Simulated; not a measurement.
Results of a calculation; reference values are marked as such.
Species: the francium ion Fr+. Configuration: [Rn].

Level of theory: non-relativistic Kohn-Sham, SCAN, spin-polarised, spherical densities, point nucleus; meta-GGA in the generalised Kohn-Sham scheme; relativity is left out, which matters for an element this heavy (a radial shooting solver on a logarithmic mesh with Libxc functionals).

Energy parts (hartree):
part                       energy
total                 -22481.1530
kinetic                22476.3564
electron-nucleus      -53379.7254
Hartree                 8821.9802
exchange-correlation    -399.7642

Orbitals (lengths in bohr, moments of r in powers of bohr):
orbital  occ.  eigenvalue (hartree)      <r>       <r^4>      <r^2>
1s          2             -3288.909  0.01739   4.112e-07  0.0004040
2s          2             -563.6417  0.07291  0.00006493   0.006228
2p          6             -543.9465  0.06155  0.00004042   0.004583
3s          2             -139.0521   0.1823    0.002129    0.03787
3p          6             -129.4759   0.1733    0.001864    0.03470
3d         10             -111.6425   0.1507    0.001212    0.02648
4s          2             -33.57446   0.3932     0.04311     0.1739
4p          6             -29.23237   0.3944     0.04525     0.1762
4d         10             -21.21968   0.3944     0.04946     0.1789
4f         14             -10.31088   0.3898     0.05844     0.1788
5s          2              -6.84739   0.8400      0.8760     0.7878
5p          6              -5.26459   0.8855       1.118     0.8798
5d         10              -2.57979    1.022       2.207      1.191
6s          2              -1.04048    1.991       28.86      4.438
6p          6              -0.65059    2.286       52.48      5.888

The highest occupied level is 6p at -17.704 eV. The density falls to 0.001 e/bohr^3 at r = 4.26 bohr.

Run time: the calculation behind this took 0.34 s (wall time) on one thread (processor not recorded).
